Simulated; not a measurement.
Born–Oppenheimer molecular dynamics of C$_{2}$H$_{9}$BS (13 atoms, charge 0, multiplicity 1). It starts from a rough guess of a transition structure, not a stationary point.

The calculation used UKS BHLYP-D4/STO-3G.

```
ensemble                      : NVE (velocity Verlet)
time step                     : 0.5 fs
steps asked                   : 150
starting velocities drawn for : 1000 K
seed                          : 904702
```

Frames 0.5 fs apart, positions in Å, forces in eV/Å.

Velocities at 65 fs (Å/ps):

```
B 4.99 0.64 5.16
H -0.18 20.00 -38.16
C 8.95 -8.75 -14.93
C 1.67 7.88 -2.03
H -16.86 -53.79 -44.21
S -9.39 2.05 7.77
H 18.23 -2.89 -25.24
H 16.97 -11.40 27.00
H 7.51 -5.51 -50.07
H 53.19 28.51 21.09
H 15.64 -69.13 1.06
H -22.31 11.11 25.86
H 46.35 21.44 -17.79
```

```xyz
13
Properties=species:S:1:pos:R:3:forces:R:3 time_fs=65 energy_less_start_eV=-0.443 T=1315
B 0.386 -0.401 0.236 0.39 2.40 -4.04
H 0.395 -1.327 0.747 -0.12 -4.05 2.24
C 0.076 -0.361 -1.321 -1.04 -0.24 0.21
C 1.128 0.806 0.772 0.94 1.92 1.72
H -0.824 -0.019 1.527 -3.14 1.92 -1.80
S -2.066 0.571 0.866 2.27 -1.37 1.20
H -0.174 0.655 -1.630 0.18 -0.08 -0.21
H 0.896 -0.718 -1.959 -0.13 0.00 0.48
H -0.805 -0.980 -1.511 0.19 -0.04 -0.45
H 1.065 0.839 1.872 0.61 0.38 -0.48
H 2.169 0.903 0.451 0.09 -0.76 0.22
H 0.704 1.719 0.380 -0.38 0.45 0.11
H -1.488 1.518 0.069 0.14 -0.54 0.78
13
Properties=species:S:1:pos:R:3:forces:R:3 time_fs=65.5 energy_less_start_eV=-0.441 T=1315
B 0.389 -0.401 0.238 0.19 3.02 -4.49
H 0.395 -1.322 0.731 -0.07 -4.68 2.59
C 0.080 -0.366 -1.328 -1.32 0.02 0.56
C 1.129 0.810 0.771 1.07 1.77 2.18
H -0.837 -0.043 1.502 -3.00 1.91 -1.67
S -2.071 0.572 0.870 2.53 -0.81 0.65
H -0.165 0.653 -1.643 0.22 -0.20 -0.17
H 0.905 -0.724 -1.945 0.14 -0.10 0.22
H -0.801 -0.983 -1.536 0.29 0.00 -0.32
H 1.093 0.854 1.882 0.46 0.23 -0.86
H 2.176 0.868 0.452 -0.13 -0.49 0.12
H 0.692 1.725 0.393 -0.12 0.39 0.01
H -1.464 1.528 0.060 -0.27 -1.06 1.18
13
Properties=species:S:1:pos:R:3:forces:R:3 time_fs=66 energy_less_start_eV=-0.499 T=1356
B 0.391 -0.399 0.239 0.02 2.95 -4.55
H 0.395 -1.328 0.721 -0.03 -4.63 2.57
C 0.084 -0.370 -1.335 -1.57 0.27 0.85
C 1.130 0.815 0.771 1.20 1.63 2.53
H -0.856 -0.063 1.474 -2.76 1.83 -1.48
S -2.075 0.573 0.874 2.63 -0.32 0.14
H -0.155 0.651 -1.657 0.26 -0.30 -0.14
H 0.913 -0.729 -1.931 0.41 -0.19 -0.02
H -0.796 -0.986 -1.563 0.38 0.04 -0.19
H 1.121 0.869 1.890 0.28 0.08 -1.15
H 2.184 0.831 0.453 -0.36 -0.21 0.03
H 0.680 1.732 0.406 0.17 0.30 -0.08
H -1.442 1.535 0.055 -0.62 -1.46 1.49
13
Properties=species:S:1:pos:R:3:forces:R:3 time_fs=66.5 energy_less_start_eV=-0.618 T=1438
B 0.394 -0.397 0.239 -0.12 2.21 -4.24
H 0.394 -1.345 0.717 -0.01 -3.89 2.21
C 0.088 -0.374 -1.343 -1.76 0.49 1.08
C 1.131 0.820 0.771 1.32 1.49 2.74
H -0.882 -0.079 1.442 -2.40 1.68 -1.22
S -2.080 0.574 0.878 2.53 0.13 -0.31
H -0.145 0.648 -1.670 0.29 -0.37 -0.12
H 0.923 -0.736 -1.916 0.63 -0.27 -0.23
H -0.790 -0.989 -1.589 0.45 0.07 -0.06
H 1.150 0.884 1.895 0.10 -0.07 -1.34
H 2.191 0.794 0.454 -0.58 0.08 -0.07
H 0.669 1.740 0.419 0.45 0.18 -0.17
H -1.421 1.540 0.054 -0.90 -1.73 1.70
13
Properties=species:S:1:pos:R:3:forces:R:3 time_fs=67 energy_less_start_eV=-0.761 T=1536
B 0.397 -0.395 0.238 -0.22 1.02 -3.69
H 0.394 -1.372 0.718 0.01 -2.69 1.65
C 0.091 -0.379 -1.349 -1.82 0.66 1.24
C 1.133 0.825 0.772 1.41 1.33 2.82
H -0.913 -0.091 1.408 -1.89 1.43 -0.91
S -2.084 0.575 0.882 2.22 0.57 -0.72
H -0.134 0.645 -1.684 0.31 -0.40 -0.10
H 0.934 -0.743 -1.902 0.77 -0.32 -0.36
H -0.784 -0.991 -1.616 0.48 0.07 0.07
H 1.179 0.900 1.897 -0.09 -0.20 -1.40
H 2.196 0.757 0.455 -0.78 0.37 -0.16
H 0.658 1.748 0.431 0.71 0.06 -0.25
H -1.401 1.539 0.056 -1.11 -1.90 1.82
13
Properties=species:S:1:pos:R:3:forces:R:3 time_fs=67.5 energy_less_start_eV=-0.875 T=1615
B 0.399 -0.392 0.237 -0.30 -0.31 -3.05
H 0.393 -1.405 0.723 0.03 -1.32 1.02
C 0.095 -0.383 -1.356 -1.74 0.75 1.31
C 1.135 0.830 0.773 1.45 1.13 2.78
H -0.950 -0.099 1.371 -1.22 1.05 -0.54
S -2.087 0.576 0.886 1.67 1.03 -1.10
H -0.122 0.640 -1.698 0.32 -0.40 -0.09
H 0.947 -0.751 -1.889 0.81 -0.32 -0.42
H -0.776 -0.994 -1.643 0.49 0.06 0.18
H 1.208 0.914 1.895 -0.26 -0.32 -1.35
H 2.200 0.721 0.456 -0.93 0.64 -0.24
H 0.649 1.756 0.443 0.95 -0.05 -0.33
H -1.385 1.535 0.063 -1.26 -1.95 1.85
13
Properties=species:S:1:pos:R:3:forces:R:3 time_fs=68 energy_less_start_eV=-0.923 T=1648
B 0.401 -0.390 0.234 -0.36 -1.55 -2.43
H 0.393 -1.441 0.731 0.04 -0.01 0.43
C 0.097 -0.387 -1.363 -1.50 0.77 1.31
C 1.137 0.836 0.775 1.44 0.89 2.60
H -0.989 -0.104 1.333 -0.36 0.52 -0.13
S -2.091 0.577 0.890 0.87 1.53 -1.44
H -0.109 0.634 -1.713 0.31 -0.36 -0.09
H 0.962 -0.759 -1.877 0.72 -0.28 -0.41
H -0.767 -0.996 -1.669 0.46 0.03 0.28
H 1.237 0.928 1.891 -0.42 -0.41 -1.18
H 2.201 0.686 0.456 -1.03 0.90 -0.33
H 0.643 1.765 0.454 1.15 -0.14 -0.41
H -1.372 1.526 0.075 -1.33 -1.90 1.79
13
Properties=species:S:1:pos:R:3:forces:R:3 time_fs=68.5 energy_less_start_eV=-0.887 T=1622
B 0.404 -0.388 0.231 -0.40 -2.55 -1.88
H 0.392 -1.477 0.739 0.06 1.11 -0.06
C 0.100 -0.390 -1.369 -1.11 0.72 1.26
C 1.140 0.842 0.777 1.38 0.60 2.31
H -1.029 -0.109 1.294 0.67 -0.18 0.31
S -2.095 0.578 0.894 -0.18 2.09 -1.72
H -0.096 0.628 -1.727 0.30 -0.28 -0.10
H 0.979 -0.769 -1.866 0.53 -0.19 -0.33
H -0.757 -0.998 -1.695 0.40 -0.01 0.36
H 1.264 0.942 1.883 -0.55 -0.48 -0.89
H 2.200 0.654 0.455 -1.06 1.13 -0.42
H 0.639 1.773 0.464 1.31 -0.19 -0.50
H -1.361 1.512 0.090 -1.33 -1.75 1.65
13
Properties=species:S:1:pos:R:3:forces:R:3 time_fs=69 energy_less_start_eV=-0.771 T=1543
B 0.406 -0.386 0.228 -0.42 -3.28 -1.40
H 0.392 -1.510 0.748 0.08 1.98 -0.44
C 0.102 -0.394 -1.375 -0.62 0.62 1.18
C 1.143 0.848 0.780 1.25 0.25 1.91
H -1.067 -0.114 1.256 1.77 -1.01 0.73
S -2.099 0.579 0.897 -1.40 2.66 -1.88
H -0.082 0.621 -1.742 0.27 -0.18 -0.10
H 0.997 -0.778 -1.855 0.25 -0.07 -0.22
H -0.746 -1.000 -1.720 0.32 -0.07 0.43
H 1.290 0.954 1.874 -0.65 -0.53 -0.52
H 2.196 0.624 0.453 -1.03 1.34 -0.51
H 0.639 1.780 0.473 1.41 -0.22 -0.58
H -1.355 1.494 0.110 -1.24 -1.48 1.41
13
Properties=species:S:1:pos:R:3:forces:R:3 time_fs=69.5 energy_less_start_eV=-0.606 T=1429
B 0.408 -0.385 0.225 -0.44 -3.73 -1.00
H 0.392 -1.539 0.755 0.10 2.62 -0.73
C 0.104 -0.398 -1.380 -0.08 0.48 1.10
C 1.145 0.854 0.783 1.08 -0.14 1.43
H -1.101 -0.121 1.220 2.80 -1.86 1.06
S -2.102 0.581 0.901 -2.64 3.13 -1.87
H -0.067 0.614 -1.757 0.24 -0.07 -0.11
H 1.015 -0.788 -1.845 -0.07 0.06 -0.09
H -0.734 -1.002 -1.743 0.22 -0.14 0.48
H 1.315 0.964 1.863 -0.71 -0.56 -0.08
H 2.190 0.598 0.450 -0.94 1.51 -0.60
H 0.642 1.787 0.481 1.47 -0.21 -0.66
H -1.351 1.472 0.133 -1.04 -1.10 1.07
13
Properties=species:S:1:pos:R:3:forces:R:3 time_fs=70 energy_less_start_eV=-0.437 T=1312
B 0.410 -0.385 0.221 -0.46 -3.95 -0.66
H 0.393 -1.562 0.761 0.12 3.05 -0.93
C 0.106 -0.401 -1.386 0.48 0.34 1.02
C 1.149 0.860 0.786 0.86 -0.56 0.90
H -1.129 -0.133 1.187 3.51 -2.57 1.23
S -2.106 0.582 0.904 -3.67 3.34 -1.61
H -0.051 0.606 -1.772 0.21 0.05 -0.11
H 1.033 -0.798 -1.836 -0.39 0.20 0.02
H -0.722 -1.005 -1.766 0.12 -0.21 0.52
H 1.338 0.973 1.852 -0.73 -0.57 0.40
H 2.182 0.575 0.446 -0.79 1.64 -0.68
H 0.648 1.793 0.487 1.47 -0.16 -0.74
H -1.349 1.448 0.158 -0.72 -0.58 0.63
13
Properties=species:S:1:pos:R:3:forces:R:3 time_fs=70.5 energy_less_start_eV=-0.312 T=1225
B 0.412 -0.386 0.217 -0.48 -3.97 -0.37
H 0.393 -1.577 0.765 0.14 3.30 -1.06
C 0.108 -0.405 -1.391 0.99 0.22 0.96
C 1.152 0.865 0.790 0.61 -0.99 0.37
H -1.148 -0.151 1.156 3.71 -2.96 1.23
S -2.111 0.584 0.907 -4.32 3.10 -1.08
H -0.035 0.598 -1.788 0.18 0.14 -0.10
H 1.051 -0.807 -1.826 -0.68 0.31 0.11
H -0.709 -1.008 -1.787 0.02 -0.27 0.55
H 1.359 0.981 1.842 -0.73 -0.56 0.85
H 2.171 0.556 0.440 -0.59 1.73 -0.74
H 0.658 1.799 0.491 1.43 -0.09 -0.81
H -1.349 1.422 0.185 -0.29 0.04 0.11
```

Of the whole run (75 fs, mean temperature of the second half 1472 K): The conserved energy stayed within 0.71 meV per atom of its start (net change -0.0011 meV per atom), so the integration is sound. The kinetic energy rose, since the run started high on the potential surface and went downhill. It ends in pieces (C2H7B + H2S), so much of that is their flight and rotation, not heat. A run of 0.075 ps of so small a system gives no equilibrium averages. The orbitals were unrestricted but ended closed-shell. Limits of this set-up: minimal basis.

Time of the run: 5.1 min on 1 thread of Intel(R) Xeon(R) 6975P-C (Granite Rapids) (shared host), peak memory 0.14 GiB.
